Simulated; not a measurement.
Results of a calculation; reference values are marked as such.
Q: Species: Np83+. Configuration: [He] 2s2 2p5 4p1 (not the ground configuration). Code: a radial shooting solver on a logarithmic mesh with Libxc functionals. Model: Dirac Kohn-Sham, BLYP, spin-unpolarised, spherical densities, finite nucleus; open shells fill j = l - 1/2 first; Fermi nuclear charge, rms radius 5.7436 fm.

Spin-orbit splittings of the eigenvalues, e(l+1/2) - e(l-1/2), with zeta = 2 splitting/(2l+1) and mean radii in bohr:

shell  occ.  splitting (eV)  zeta (eV)  <r> j=l-1/2  <r> j=l+1/2
2p        5            4213       2808      0.04406      0.05396
4p        1               ?          ?       0.2379       0.2572

Estimate the 4p splitting.

A: 486.1 eV (zeta = 324.0 eV).

The run behind this took 0.04 s of wall time on one thread (processor not recorded).
